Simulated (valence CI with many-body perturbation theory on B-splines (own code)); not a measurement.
## E1 line list for Bh¹⁰⁰⁺

Computed by configuration interaction combined with many-body perturbation theory (CI+MBPT): five valence electrons over a frozen Dirac-Fock core [He], a basis of 11 s, 11 p, 10 d, 8 f, 5 g, 2 h functions for each j, with the one-electron correlation potential Σ1 (screened to all orders), the two-electron term Σ2, the three-electron term Σ3, Breit, model QED; selected single and double excitations, second order for the rest, scaled by the run's own slope (own B-spline code, finite nucleus).

The last digits are not significant, and no measured levels were compared; by estimate large intervals hold to a few tenths of a per cent, small ones and those within an open d or f shell to about a per cent. Among the levels kept, up to 5600 cm⁻¹ of a level comes from second order outside the variational space, and about a tenth of that is noise between levels of different J, which matters for small intervals.

Lines 151 to 200 of 600 in falling wavelength, among levels below 33856 eV, chosen from the strongest by gf and those to the six lowest levels. Wavelengths and rates use the calculated energies. Electric multipoles are in the length gauge with retardation, E1 and E2 with the static RPA response of the core. Weak lines are less certain than strong ones. Lines between different terms over intervals too small for the method are left out, as are lines whose strength nearly cancels. The highest levels of a list are the least certain.

Levels are named by their leading jj configuration (3d3/2^4 stands for four electrons in 3d with j = 3/2), which in mixed levels can hold well under half, so a name can repeat and another be missing. Letters in brackets count levels of one name in rising energy.

```
λ vac (nm)                               Upper                               Lower   A (s⁻¹)  S (a.u.)
     1.502             (2p1/2^2 2p3/2^3) J=3/2            (2s 2p1/2 2p3/2^3) J=5/2  2.93e+11  1.96e-03
     1.435             (2p1/2^2 2p3/2^3) J=3/2        (2s 2p1/2 2p3/2^3) J=3/2 [a]  6.52e+10  3.81e-04
     1.409          (2s^2 2p1/2^2 7p1/2) J=1/2          (2s^2 2p1/2^2 6d3/2) J=3/2  1.72e+13  4.75e-02
     1.406             (2s^2 2p1/2^2 7s) J=1/2          (2s^2 2p1/2^2 6p3/2) J=3/2  2.46e+13  6.76e-02
     1.118          (2s^2 2p1/2^2 4d3/2) J=3/2          (2s^2 2p1/2^2 4p1/2) J=1/2  1.74e+13  4.82e-02
     1.099          (2s^2 2p1/2^2 4p3/2) J=3/2             (2s^2 2p1/2^2 4s) J=1/2  2.06e+13  5.39e-02
     1.049             (2s^2 2p1/2^2 7s) J=1/2          (2s^2 2p1/2^2 6p1/2) J=1/2  6.23e+12  7.10e-03
     1.021          (2s^2 2p1/2^2 7p1/2) J=1/2             (2s^2 2p1/2^2 6s) J=1/2  1.29e+13  1.35e-02
    0.8390          (2s^2 2p1/2^2 6p1/2) J=1/2          (2s^2 2p1/2^2 5d3/2) J=3/2  3.49e+13  2.03e-02
    0.8368             (2s^2 2p1/2^2 6s) J=1/2          (2s^2 2p1/2^2 5p3/2) J=3/2  5.46e+13  3.16e-02
    0.7481          (2s^2 2p1/2^2 6p3/2) J=3/2          (2s^2 2p1/2^2 5d5/2) J=5/2  1.53e+13  1.26e-02
    0.7471          (2s^2 2p1/2^2 6d3/2) J=3/2          (2s^2 2p1/2^2 5f5/2) J=5/2  7.16e+12  5.90e-03
    0.7398          (2s^2 2p1/2^2 6d5/2) J=5/2          (2s^2 2p1/2^2 5f7/2) J=7/2  5.29e+12  6.35e-03
    0.7373          (2s^2 2p1/2^2 6f5/2) J=5/2          (2s^2 2p1/2^2 5g7/2) J=7/2  1.62e+12  1.92e-03
    0.7373          (2s^2 2p1/2^2 6f7/2) J=7/2          (2s^2 2p1/2^2 5g9/2) J=9/2  1.40e+12  2.21e-03
    0.7291          (2s^2 2p1/2^2 6h9/2) J=9/2          (2s^2 2p1/2^2 5g9/2) J=9/2  3.74e+12  7.16e-03
    0.7241        (2s^2 2p1/2^2 6h11/2) J=11/2          (2s^2 2p1/2^2 5g9/2) J=9/2  1.71e+14  3.84e-01
    0.7233          (2s^2 2p1/2^2 6g7/2) J=7/2          (2s^2 2p1/2^2 5f7/2) J=7/2  4.13e+12  6.17e-03
    0.7169          (2s^2 2p1/2^2 6d5/2) J=5/2          (2s^2 2p1/2^2 5f5/2) J=5/2  2.14e+11  2.34e-04
    0.7161          (2s^2 2p1/2^2 6h9/2) J=9/2          (2s^2 2p1/2^2 5g7/2) J=7/2  1.70e+14  3.08e-01
    0.7158          (2s^2 2p1/2^2 6g9/2) J=9/2          (2s^2 2p1/2^2 5f7/2) J=7/2  1.15e+14  2.09e-01
    0.7097          (2s^2 2p1/2^2 6f5/2) J=5/2          (2s^2 2p1/2^2 5d5/2) J=5/2  5.19e+12  5.49e-03
    0.7015          (2s^2 2p1/2^2 6g7/2) J=7/2          (2s^2 2p1/2^2 5f5/2) J=5/2  1.13e+14  1.54e-01
    0.6973          (2s^2 2p1/2^2 6f7/2) J=7/2          (2s^2 2p1/2^2 5d5/2) J=5/2  7.40e+13  9.91e-02
    0.6973          (2s^2 2p1/2^2 6p3/2) J=3/2          (2s^2 2p1/2^2 5d3/2) J=3/2  1.20e+12  8.03e-04
    0.6828          (2s^2 2p1/2^2 6d3/2) J=3/2          (2s^2 2p1/2^2 5p3/2) J=3/2  8.44e+12  5.31e-03
    0.6638          (2s^2 2p1/2^2 6f5/2) J=5/2          (2s^2 2p1/2^2 5d3/2) J=3/2  6.74e+13  5.84e-02
    0.6576          (2s^2 2p1/2^2 6d5/2) J=5/2          (2s^2 2p1/2^2 5p3/2) J=3/2  4.09e+13  3.44e-02
    0.6170             (2s^2 2p1/2^2 6s) J=1/2          (2s^2 2p1/2^2 5p1/2) J=1/2  1.36e+13  3.16e-03
    0.6003          (2s^2 2p1/2^2 6p1/2) J=1/2             (2s^2 2p1/2^2 5s) J=1/2  3.35e+13  7.15e-03
    0.5290          (2s^2 2p1/2^2 6d3/2) J=3/2          (2s^2 2p1/2^2 5p1/2) J=1/2  1.37e+13  4.01e-03
    0.5240          (2s^2 2p1/2^2 6p3/2) J=3/2             (2s^2 2p1/2^2 5s) J=1/2  4.41e+12  1.25e-03
    0.4845  (2s 2p1/2^2 2p3/2 3p3/2) J=3/2 [a]     (2s 2p1/2^2 2p3/2 3s) J=3/2 [b]  9.53e+11  2.14e-04
    0.4803  (2s 2p1/2^2 2p3/2 3p3/2) J=3/2 [a]         (2s 2p1/2^2 2p3/2 3s) J=1/2  9.00e+11  1.97e-04
    0.4790  (2s 2p1/2^2 2p3/2 3p3/2) J=5/2 [a]     (2s 2p1/2^2 2p3/2 3s) J=3/2 [b]  4.39e+12  1.43e-03
    0.4767  (2s 2p1/2^2 2p3/2 3p3/2) J=1/2 [a]     (2s 2p1/2^2 2p3/2 3s) J=3/2 [b]  8.33e+12  8.91e-04
    0.4763  (2s^2 2p1/2 2p3/2 3d3/2) J=3/2 [a]  (2s^2 2p1/2 2p3/2 3p1/2) J=3/2 [b]  4.70e+12  1.00e-03
    0.4735  (2s^2 2p1/2 2p3/2 3d3/2) J=1/2 [a]  (2s^2 2p1/2 2p3/2 3p1/2) J=3/2 [b]  2.24e+12  2.35e-04
    0.4726  (2s 2p1/2^2 2p3/2 3p3/2) J=1/2 [a]         (2s 2p1/2^2 2p3/2 3s) J=1/2  6.49e+12  6.77e-04
    0.4710  (2s^2 2p1/2 2p3/2 3d3/2) J=5/2 [b]  (2s^2 2p1/2 2p3/2 3p1/2) J=3/2 [b]  3.39e+13  1.05e-02
    0.4699  (2s^2 2p1/2 2p3/2 3d3/2) J=3/2 [b]  (2s^2 2p1/2 2p3/2 3p1/2) J=3/2 [b]  3.17e+13  6.49e-03
    0.4666  (2s^2 2p1/2 2p3/2 3d3/2) J=1/2 [b]  (2s^2 2p1/2 2p3/2 3p1/2) J=3/2 [b]  3.71e+13  3.72e-03
    0.4640          (2s^2 2p1/2^2 7p1/2) J=1/2          (2s^2 2p1/2^2 5d3/2) J=3/2  1.74e+13  1.72e-03
    0.4620             (2s^2 2p1/2^2 7s) J=1/2          (2s^2 2p1/2^2 5p3/2) J=3/2  2.83e+13  2.76e-03
    0.4612  (2s^2 2p1/2 2p3/2 3d5/2) J=3/2 [a]     (2s 2p1/2^2 2p3/2 3s) J=3/2 [b]  1.94e+12  3.76e-04
    0.4612  (2s 2p1/2^2 2p3/2 3d3/2) J=5/2 [a]  (2s 2p1/2^2 2p3/2 3p1/2) J=3/2 [a]  2.70e+13  7.85e-03
    0.4607  (2s^2 2p1/2 2p3/2 3d5/2) J=5/2 [a]     (2s 2p1/2^2 2p3/2 3s) J=3/2 [b]  6.81e+11  1.97e-04
    0.4601  (2s 2p1/2^2 2p3/2 3d3/2) J=5/2 [a]      (2s 2p1/2^2 2p3/2 3p1/2) J=5/2  3.10e+13  8.95e-03
    0.4600          (2s^2 2p1/2^2 3d3/2) J=3/2          (2s^2 2p1/2^2 3p1/2) J=1/2  5.81e+13  1.12e-02
    0.4599  (2s 2p1/2^2 2p3/2 3d3/2) J=3/2 [b]  (2s 2p1/2^2 2p3/2 3p1/2) J=3/2 [b]  2.54e+13  4.88e-03
```

Timing: the run behind this took 92 s (wall time) on one thread of Intel Xeon Platinum 8559C (Emerald Rapids). The host was shared, so the time is rough.
